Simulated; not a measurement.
`FC1(F)CCOC1` + H₂ → `FC1CCOC1` + H–F at 500 K and 1 bar (hydrogenolysis of a C–F bond).

Isolated molecules relaxed with PBE0-D4/def2-TZVP; ΔE leaves out vibrations. CBS: MP2 limit from def2 TZ/QZ plus the TZ coupled-cluster correction, frozen cores. This one scheme is used for every species.

```json
{"species": "`FC1(F)CCOC1`", "CCSD(T)/CBS energy (Eh)": "-430.56475", "H − E (kJ/mol)": "311.1", "S (J/(mol·K))": "397.9"}
{"species": "H₂", "CCSD(T)/CBS energy (Eh)": "-1.17544", "H − E (kJ/mol)": "41.0", "S (J/(mol·K))": "145.5"}
{"species": "`FC1CCOC1`", "CCSD(T)/CBS energy (Eh)": "-331.36979", "H − E (kJ/mol)": "328.1", "S (J/(mol·K))": "375.3"}
{"species": "H–F", "CCSD(T)/CBS energy (Eh)": "-100.39570", "H − E (kJ/mol)": "39.4", "S (J/(mol·K))": "188.7"}
```

H − E and S are ideal-gas, rigid-rotor, harmonic terms from PBE0-D4/def2-TZVP, for one conformer and one mirror image of each species. For small species the MP2-based limit differs from directly extrapolated CCSD(T) by up to some mEh (0.8 for H₂); such offsets cancel only in part. 1 Eh = 2625.50 kJ/mol, R = 8.31446 J/(mol·K).

Q: By hand: ΔE, ΔH, ΔS and ΔG.

A: ΔE = (-331.36979) + (-100.39570) − (-430.56475) − (-1.17544) = -0.02530 Eh = -66.4 kJ/mol. Δ(H − E) = 328.1 + 39.4 − 311.1 − 41.0 = 15.4, so ΔH = -51.0 kJ/mol. ΔS = 375.3 + 188.7 − 397.9 − 145.5 = 20.6 J/(mol·K). ΔG = -51.0 − 500 × (20.6)/1000 = -61.3 kJ/mol.

Q: By hand: the equilibrium constant, and the temperature at which ΔG would vanish if ΔH and ΔS stayed fixed.

A: log₁₀ K = −ΔG/(RT ln 10) = 6.4. ΔH and −TΔS have one sign here, so there is no such temperature.

ΔH outweighs TΔS. A doubt of 5 kJ/mol in ΔE shifts log₁₀ K by 0.5 here. Other conformers and mirror images would add mixing entropy, several J/(mol·K) or more a flexible species. Modes under 60 cm⁻¹, often nearly free rotors, make the harmonic entropy too high. These are equilibria of isolated gas molecules and say nothing of rates. Largest T1 diagnostic: 0.011 (customary marks: 0.02 for closed shells, 0.045 for open ones).

Wall times of runs on species here (2 to 13 atoms): PBE0-D4/def2-TZVP relaxation (4 runs), 0.15 to 71 s each; PBE0-D4/def2-TZVP vibrational analysis (4 runs), 0.15 s to 5.1 min each. They ran on 2 to 4 threads of AMD EPYC 7R43 or Intel Xeon Platinum 8259CL (where recorded). Some hosts were shared with other jobs. The program was a development build.
